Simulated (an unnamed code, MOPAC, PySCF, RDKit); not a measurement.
HF (SMILES F) and C3H6O (SMILES CC(C)=O) are pulled apart as rigid monomers along the line of their centres of mass, from the B3LYP-D3(BJ)/def2-TZVP minimum. Starting geometry (charge 0, multiplicity 1):
```csv
atom,x (Å),y (Å),z (Å)
F,0.5477,-0.2664,0.3699
H,-0.0277,-0.2993,1.1296
C,1.3221,0.0352,3.5542
C,-0.1622,-0.2076,3.5815
C,-0.8264,-0.2789,4.9288
O,-0.8164,-0.3404,2.5616
H,1.5133,1.0649,3.8705
H,1.8285,-0.6143,4.2708
H,1.7240,-0.1113,2.5548
H,-1.9077,-0.2961,4.8191
H,-0.4988,-1.1887,5.4398
H,-0.5201,0.5624,5.5539
```

Interaction energies with rigid monomers; basis-set methods are counterpoise corrected unless marked otherwise.

Rows in 6-31G* carry no dispersion term and start afresh at each structure (6-31G* with six Cartesian d functions). The state that AM1 reach isn't checked.

Programs: unnamed code (Gaussian basis) for Hartree–Fock, density functionals and correlated methods; MOPAC for AM1 (differences of heats of formation); PySCF for 6-31G* rows, the dispersion terms; RDKit for the force fields. Values without a source in brackets are computed.

```
H2···O6 (Å)  UFF (kcal/mol)  AM1 (kcal/mol)  PBE-D3(BJ)/def2-TZVPPD (kcal/mol)  B3LYP/def2-TZVPPD (kcal/mol)  M06-2X/6-31G* (no counterpoise) (kcal/mol)
-----------  --------------  --------------  ---------------------------------  ----------------------------  ------------------------------------------
1.48                 490.51             [?]                             -11.51                        -10.02                                      -12.42
1.64                 147.10            2.85                             -12.47                        -11.15                                      -13.68
1.87                  27.83           -3.09                             -11.30                        -10.20                                      -12.71
2.27                   1.75           -3.89                              -7.89                         -7.06                                       -8.86
2.91                  -0.34           -2.01                                [?]                         -3.57                                       -4.28
```

What belongs in the gaps?


- 1.48, AM1 (kcal/mol): 10.39
- 2.91, PBE-D3(BJ)/def2-TZVPPD (kcal/mol): -4.06

The unnamed code is a quantum-chemistry and plane-wave program.
